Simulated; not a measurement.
Reactions of `COB(C)N`.

Isolated molecules relaxed with PBE0-D4/def2-TZVP; ΔE leaves out vibrations. CCSD(T)/CBS is the MP2 limit (def2-TZVPP, def2-QZVPP) plus CCSD(T) − MP2 in def2-TZVPP, frozen cores. This one scheme is used for every species. DFT in def2-TZVPP. B3LYP here is the variant with VWN-RPA as its local correlation; programs differ in this. One conformer a species, not always the lowest. Close contacts that the SMILES don't draw, and that count in the energies: O···B 1.75 Å in `BC(C)=O`.

```tsv
reaction	ωB97M-V (kJ/mol)	CCSD/CBS(def2) (kJ/mol)	B3LYP-D4 (kJ/mol)
`COB(C)N` + `BC(C)=O` → `BB(C)OC` + `CC(N)=O`	110	102	98
`COB(C)N` + CH₃OH → `COB(C)OC` + NH₃	-30	-30	-30
`COB(C)N` + `CNC[SiH2]Cl` → `CB(N)[SiH2]Cl` + `CNCOC`	163	163	157
`COB(C)N` + HCl → `CB(N)Cl` + CH₃OH	23	23	24
`COB(C)N` → `BNC(C)O`	176	176	178
```

(1) Give the CCSD(T)/CBS values in the same order. (Estimate.)

Largest T1 diagnostic: 0.017, for `BC(C)=O`.

Results:

(1) The calculation gave: 107, -31, 161, 22, 173 kJ/mol.

Wall-clock times of runs on species here: PBE0-D4/def2-TZVP vibrational analysis (7 runs), 1.5 s to 2.6 min each. They ran on 2 to 4 threads of various AMD EPYC and Arm Neoverse processors (where recorded). Some shared hosts; development build.
